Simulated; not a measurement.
Consider the substitution at a C–Zn bond: `[CH3][Zn][NH2]` + `NB(F)S` → `CNB(F)S` + `[NH2][ZnH]`.

Computed with an electronic-structure code on PBE0-D4/def2-TZVP structures; ΔE is electronic, products minus reactants. CBS: MP2 limit from def2 TZ/QZ plus the TZ coupled-cluster correction, frozen cores. This one scheme is used for every species. Functionals use def2-TZVPP. B3LYP here is the variant with VWN-RPA as its local correlation; programs differ in this. Scalar relativity is left out up to krypton. Each species was taken in one conformer, which may not be the lowest.

`[CH3][Zn][NH2]`:

```xyz
8

C    -0.662   -1.163   -0.927
Zn    0.095    0.223    0.178
N     0.692    1.562    1.259
H    -1.068   -1.968   -0.311
H     0.090   -1.592   -1.593
H    -1.475   -0.769   -1.542
H     1.116    2.379    0.843
H     1.211    1.328    2.093
```

`NB(F)S`:

```xyz
7

N    -0.738   -0.821   -0.452
B     0.153    0.204   -0.134
F     0.657    0.957   -1.119
S     0.641    0.535    1.593
H    -1.156   -1.426    0.231
H    -1.009   -1.007   -1.401
H     1.452    1.557    1.283
```

`CNB(F)S`:

Cartesian coordinates in Å:
```
C -1.435 0.402 0.478
N -0.171 -0.300 0.476
B 0.861 -0.112 -0.441
F 0.723 0.784 -1.427
S 2.410 -1.076 -0.319
H -1.580 0.963 1.405
H -1.456 1.107 -0.351
H -2.276 -0.287 0.358
H -0.056 -0.976 1.211
H 2.980 -0.505 -1.390
```

`[NH2][ZnH]`:

Cartesian coordinates in Å:
```
N 0.657 0.089 0.509
Zn -0.854 0.078 -0.501
H 1.545 0.310 0.084
H 0.802 -0.627 1.206
H -2.149 0.151 -1.298
```

CCSD(T)/CBS gives +0.66 eV.

Problem. Another level gave +0.49 eV. Which?
A. MP2/def2-TZVPP
B. HF/def2-TZVPP
C. B3LYP-D4/def2-TZVPP
D. r2SCAN/def2-TZVPP

Solution. B. HF/def2-TZVPP 0.49, B3LYP-D4 0.58, r2SCAN 0.64, MP2/def2-TZVPP 0.70 eV.

Largest T1 diagnostic among the species: 0.016.

In def2-TZVPP, CCSD(T) changes the Hartree–Fock value by +0.13 eV (the triples alone add +0.01 eV) and MP2 by +0.21 eV. The D4 term adds −0.03 eV with B3LYP and −0.02 eV with PBE0; it sums over pairs of atoms, weighted by their polarisabilities, and B3LYP, whose exchange is more repulsive, gets the larger term.

Wall-clock times of runs on species here (5 to 10 atoms): PBE0-D4/def2-TZVPP single point (4 runs), 1.3 to 2.2 s each on 2 to 4 threads; B3LYP-D4/def2-TZVPP single point (4 runs), 1.8 to 3.2 s each on 2 to 4 threads; PBE0-D4/def2-TZVP relaxation (4 runs), 9 to 28 s each on 2 to 4 threads; PBE0-D4/def2-TZVP vibrational analysis (2 runs), 24 to 43 s each on 2 to 4 threads; CCSD(T)/def2-TZVPP single point (2 runs), 5.5 s to 1.8 min each on 2 to 4 threads, plus one NVIDIA H100 GPU for one of the runs. They ran on various AMD EPYC, Arm Neoverse and Intel Xeon processors (where recorded). Some hosts and some GPUs were shared with other jobs. The program was a development build.
